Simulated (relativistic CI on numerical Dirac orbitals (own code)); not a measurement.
## Hs12+: computed level list

Computed by Dirac-Coulomb-Breit CI, orbitals from a KLI potential per configuration, model QED, unscaled Slater integrals (own radial code, finite nucleus).

Configuration list (outside the closed core [Xe] 4f14 5d10): 5f¹⁰6s²6p⁶, 5f¹²6s²6p⁴, 5f¹¹6s²6p⁵, 5f¹²6p⁶, 5f¹²6s6p⁵, 5f¹¹6s6p⁶, 5f¹¹6s²6p⁴7s, 5f¹¹6s6p⁵7s, 5f¹¹6p⁶7s. Levels of other configurations are missing.

```
No.  Configuration  Term  J  E (cm⁻¹)   %  Next component (%)  Lifetime (s)
  1     5f¹²6s²6p⁴    ⁵I  8       0.0  69               30 ³K              
  2     5f¹²6s²6p⁴    ³I  7    3989.1  50               37 ⁵H      5.29e+00
  3     5f¹²6s²6p⁴    ³H  6    4491.6  47               34 ⁵G      6.34e+03
  4     5f¹²6s²6p⁴    ³F  4    8334.1  31               31 ³G              
  5     5f¹²6s²6p⁴    ³H  6    9839.0  43               34 ⁵G      1.15e+00
  6     5f¹²6s²6p⁴    ³G  5   13929.0  47               18 ³H      1.34e+00
  7     5f¹²6s²6p⁴    ³D  3   15068.0  29               29 ³F      8.22e-01
  8     5f¹²6s²6p⁴    ³F  4   16945.4  44               19 ³G      1.60e+00
  9     5f¹²6s²6p⁴    ³G  5   19299.8  44               18 ⁵G      5.55e-02
 10     5f¹²6s²6p⁴    ³F  2   20764.8  27               22 ³D      8.55e-01
 11     5f¹²6s²6p⁴    ³F  4   27670.1  38               23 ¹G      3.20e-01
 12     5f¹²6s²6p⁴    ³D  2   28365.1  31               22 ³P      3.66e+00
 13     5f¹²6s²6p⁴    ³P  0   31588.1  54               26 ⁵D              
 14     5f¹²6s²6p⁴    ³D  3   33968.2  33               17 ³F      3.98e-02
 15     5f¹²6s²6p⁴    ³P  1   34554.2  32               21 ¹P      3.37e-01
 16     5f¹²6s²6p⁴    ³H  6   37853.2  70               13 ⁵I      1.02e-02
 17     5f¹²6s²6p⁴    ³H  5   39678.5  26               22 ⁵G      1.36e-03
 18     5f¹²6s²6p⁴    ⁵I  7   42710.0  39               32 ³I      5.11e-04
 19     5f¹²6s²6p⁴    ⁵H  6   43784.1  31               23 ³I      7.09e-04
 20     5f¹²6s²6p⁴    ³G  3   44366.4  39               28 ³F      1.24e-03
 21     5f¹²6s²6p⁴    ³F  4   44474.3  44               25 ¹G      1.36e-02
 22     5f¹²6s²6p⁴    ⁵G  4   45137.2  26               25 ³G      1.60e-03
 23     5f¹²6s²6p⁴    ³F  2   49873.1  25               24 ¹D      3.78e-03
 24     5f¹²6s²6p⁴    ³H  5   49880.1  34               28 ³G      6.89e-04
 25     5f¹²6s²6p⁴    ³F  3   50048.3  22               18 ⁵D      1.67e-03
 26     5f¹²6s²6p⁴    ³G  4   51561.6  20               18 ⁵F      1.40e-03
 27     5f¹²6s²6p⁴    ³H  6   51836.1  38               23 ⁵G      1.28e-03
 28     5f¹²6s²6p⁴    ³P  1   51890.0  37               28 ³D      1.74e-03
 29     5f¹²6s²6p⁴    ³F  2   52406.8  26               22 ³D      3.32e-03
 30     5f¹²6s²6p⁴    ¹F  3   56472.1  24               22 ³F      9.27e-04
 31     5f¹²6s²6p⁴    ³G  5   56730.4  29               23 ³H      1.14e-03
 32     5f¹²6s²6p⁴    ³G  4   57702.6  21               21 ³H      8.67e-04
 33     5f¹²6s²6p⁴    ³P  2   58523.8  19               17 ⁵D      1.43e-03
 34     5f¹²6s²6p⁴    ⁵D  4   65691.1  25               21 ³G      9.74e-04
 35     5f¹²6s²6p⁴    ³F  2   66460.8  35               31 ³P      1.29e-03
 36     5f¹²6s²6p⁴    ¹I  6   68979.5  35               25 ³H      1.18e-03
 37     5f¹²6s²6p⁴    ³D  1   70727.8  38               16 ¹P      8.44e-04
 38     5f¹²6s²6p⁴    ⁵P  3   70735.7  38               19 ³D      1.77e-03
 39     5f¹²6s²6p⁴    ³F  3   73136.9  36               26 ³G      9.14e-04
 40     5f¹²6s²6p⁴    ³F  2   73377.1  24               23 ¹D      3.13e-03
 41     5f¹²6s²6p⁴    ³K  8   74298.8  69               27 ¹L      1.78e-03
 42     5f¹²6s²6p⁴    ³I  7   75547.5  34               33 ¹K      2.47e-03
 43     5f¹²6s²6p⁴    ³H  4   76470.3  55               22 ¹G      1.75e-03
 44     5f¹²6s²6p⁴    ³H  5   76534.0  52               13 ¹H      8.01e-04
 45     5f¹²6s²6p⁴    ³P  0   80529.9  47               35 ⁵D      7.19e-04
```

Energies count from the lowest computed level; lifetimes are radiative, by E1, M1, E2, M2 decay to levels of this space only; some are left blank where a channel outside the calculation adds to the decay or the decay crosses a small, uncertain gap.

The mean weight of the leading LS term, summed over parents, in these 45 levels is 37 %, and that of the leading jj configuration (from the same eigenvectors) 89 %, so jj coupling describes them better and the LS labels are nominal.

At this charge transitions that keep the count of f electrons are usually good to a few per cent. Terms inside the open d or f shell come out 10 to 20 % too wide with unscaled integrals. Levels and lines within the n = 5 or 6 shells can be off by up to 10 % or somewhat more, and those that change n by about 2 %, since core polarisation is missing. Levels that differ in their count of f electrons can be misplaced by several ten thousand cm⁻¹, since the correlation energy of f electrons is missing or only estimated; rates across such gaps can be off by orders of magnitude. The computed lowest level isn't the tabulated ground level, which NIST ASD gives as 5f10 5I8; for such ions that label comes from theory and may be the wrong one.

LS names give the leading component of a level, which can be under half, so a name can repeat, a term be missing and a line seem to break the LS rules.

Run time: the calculation behind this took 5.6 s of wall time on one thread (processor not recorded).
